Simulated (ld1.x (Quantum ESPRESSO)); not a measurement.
selenium (Se) PAW: all-electron and pseudo phase curves

Se (Z = 34), PAW, made with ld1.x (Quantum ESPRESSO) 7.5 (PBE, fully relativistic). Core [Ar], reference 3d10 4s2 4p4. Waves: 4s (bound): rcut 1.20, rcutus 1.65 bohr; 4s channel at -0.6 Ry: rcut 1.20, rcutus 1.65 bohr; 4p (bound): rcut 1.75, rcutus 2.05 bohr; 4p channel at 0.05 Ry: rcut 1.75, rcutus 2.05 bohr; 3d (bound): rcut 0.80, rcutus 0.95 bohr; 3d channel at 1.35 Ry: rcut 0.80, rcutus 0.95 bohr; 4f channel at 0.2 Ry: rcut 1.25, rcutus 1.70 bohr; 4f channel at 0.75 Ry: rcut 1.25, rcutus 1.70 bohr. Local part: all-electron potential smoothed inside 1.44 bohr (lloc = -1). Core correction: Bessel-smoothed model core inside 0.80 bohr. Augmentation charge: PSQ, inside the norm-conserving radii.

Open shells are filled in proportion to 2j + 1 (rel_dist='average').

The phase is arctan(r·u′/u) with u = r·R(r), unwrapped; energies in Ry, scanned from -6 to 5 Ry. A pole is an energy at which the radial function vanishes at the test radius. The pseudo phase is shifted by a multiple of π to meet the all-electron one at the reference energy, and phase errors are pseudo minus all-electron; the curves can meet again beyond the range given. Levels narrower than the energy grid can be missing from the lists of poles.

| channel | radius (bohr) | reference energy (Ry) | poles, all-electron | poles, pseudo | unbroken range about the reference energy with phases within 0.05 rad | phase error 1 Ry above the reference energy (rad) |
| --- | --- | --- | --- | --- | --- | --- |
| s | 2.24 | -1.27 | 0.00 | 0.00 | below 4.1 | -0.000 |
| p1/2 | 2.24 | -0.50 | 1.36 | 1.36 | below 4.6 | -0.000 |
| p3/2 | 2.24 | -0.47 | 1.47 | 1.46 | below 4.7 | -0.000 |
| d3/2 | 2.24 | -3.94 | -3.92, 3.88 | -3.92, 3.89 | the whole range | +0.000 |
| d5/2 | 2.24 | -3.88 | -3.86, 3.91 | -3.86, 3.91 | the whole range | +0.000 |
| f5/2 | 2.24 | 0.20 | none | none | the whole range | +0.000 |
| f7/2 | 2.24 | 0.20 | none | none | the whole range | +0.000 |

The ghost test of this file was not conclusive.

Phases in the d5/2 channel:

| E (Ry) | all-electron | pseudo |
| --- | --- | --- |
| -6.00 | 1.387 | 1.387 |
| -5.48 | 1.378 | 1.378 |
| -4.96 | 1.366 | 1.366 |
| -4.44 | 1.349 | 1.349 |
| -3.92 | 1.094 | 1.094 |
| -3.40 | -1.792 | -1.792 |
| -2.88 | -1.819 | -1.819 |
| -2.36 | -1.845 | -1.845 |
| -1.84 | -1.877 | -1.877 |
| -1.32 | -1.921 | -1.921 |
| -0.80 | -1.986 | -1.986 |
| -0.28 | -2.092 | -2.092 |
| 0.24 | -2.296 | -2.296 |
| 0.76 | -2.771 | -2.771 |
| 1.28 | -3.645 | -3.645 |
| 1.80 | -4.212 | -4.212 |
| 2.32 | -4.453 | -4.453 |
| 2.84 | -4.577 | -4.577 |
| 3.36 | -4.654 | -4.654 |
| 3.88 | -4.710 | -4.709 |
| 4.40 | -4.755 | -4.755 |
| 4.92 | -4.798 | -4.797 |

Cost: the run behind this took 3.1 s (wall time) on one thread (processor not recorded).
